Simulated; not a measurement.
Ga, configuration [Ar] 3d10 4s0.5 4p2.5 (fractional occupations, a model configuration).

Method: scalar-relativistic Kohn-Sham, SCAN, spin-polarised, spherical densities, finite nucleus; open shells are filled with parallel spins first; meta-GGA in the generalised Kohn-Sham scheme; Fermi nuclear charge, rms radius 3.9973 fm; computed with a radial shooting solver on a logarithmic mesh with Libxc functionals.

Energy parts (eV):
part                       energy
total                  -52902.438
kinetic                 53803.085
electron-nucleus      -127427.449
Hartree                 22789.041
exchange-correlation    -2067.115

Orbitals (lengths in bohr, moments of r in powers of bohr; r(max) is where P^2 peaks; r(90%) holds 90 % of the orbital's charge):
orbital  occ.  eigenvalue (eV)   r(max)  r(90%)      <r>   <1/r>
1s up       1        -10262.19  0.03179  0.0869  0.04861   31.30
1s down     1        -10262.07  0.03179  0.0869  0.04861   31.30
2s up       1        -1276.694   0.1822   0.337   0.2175   6.863
2s down     1        -1276.729   0.1822   0.337   0.2175   6.862
2p up       3        -1109.522   0.1465   0.311   0.1907   6.715
2p down     3        -1109.481   0.1465   0.312   0.1907   6.715
3s up       1        -155.2849   0.5644   0.973   0.6508   2.186
3s down     1        -155.2598   0.5646   0.973   0.6508   2.185
3p up       3        -104.1680   0.5675    1.05   0.6788   2.029
3p down     3        -104.1065   0.5677    1.04   0.6779   2.030
3d up       5         -21.9253   0.5362    1.40   0.8113   1.646
3d down     5         -21.5889   0.5354    1.36   0.7939   1.665
4s up     0.5         -11.7526    1.874    3.47    2.294  0.5660
4p up     2.5          -4.5126    2.375    4.66    3.003  0.4282

The highest occupied level is 4p up at -4.513 eV. Spin moment in Bohr magnetons: 3. Summed over all electrons, <r^2> = 42.54 bohr^2, which gives a Langevin (diamagnetic) susceptibility term of -33.7 x 10^-6 cm^3/mol. The spin density at the nucleus is 7.022 e/bohr^3 (1s -0.043, 2s 0.228, 3s 0.233, 4s 6.604). The density falls to 0.001 e/bohr^3 at r = 4.63 bohr.

Empty levels of this run are not shown, since the potential may be unsettled where no density lies.

The calculation behind this took 0.37 s of wall time on one thread (processor not recorded).
